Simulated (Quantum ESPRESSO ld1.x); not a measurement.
The numbers below are computed, except where a source is named.
Task: Isoelectronic series with 76 electrons, all held in the configuration [Xe] 4f14 5d6 6s2, which need not be the ground one along the series. Level of theory: Dirac Kohn-Sham, BLYP, spin-unpolarised, spherical densities, point nucleus; open shells fill j = l - 1/2 first (ld1.x of Quantum ESPRESSO 7.5). Total energies (hartree) and orbital eigenvalues (eV):

| ion | E (hartree) | 5d5/2 | 6s1/2 |
|---|---|---|---|
| Os | -17282.83 | -5.5247 | -6.0046 |
| Pt2+ | -18446.45 | -30.0003 | -24.6712 |
| Pb6+ | -20918.97 | -100.901 | -78.3070 |
| Po8+ | -22229.88 | -145.163 | -111.969 |
| Rn10+ | -23592.15 | -194.728 | -149.874 |
| Ra12+ | -25007.20 | -249.374 | -191.923 |
| Th14+ | -26476.57 | -308.955 | -238.068 |
| U16+ | -28001.99 | -373.362 | -288.296 |
| Pu18+ | -29585.41 | -442.516 | -342.622 |
| Cm20+ | -31228.97 | -516.359 | -401.079 |
| Cf22+ | -32935.09 | -594.841 | -463.719 |
| Fm24+ | -34706.50 | -677.924 | -530.611 |
| No26+ | -36546.29 | -765.577 | -601.841 |

Estimate the row of Hg4+.

Result: E (hartree) -19658.20; 5d5/2 -62.2964; 6s1/2 -49.0804.

Cost: 14 timed runs behind this took 0.72 to 0.77 s of wall time each (median 0.74 s), on one thread (processor not recorded).
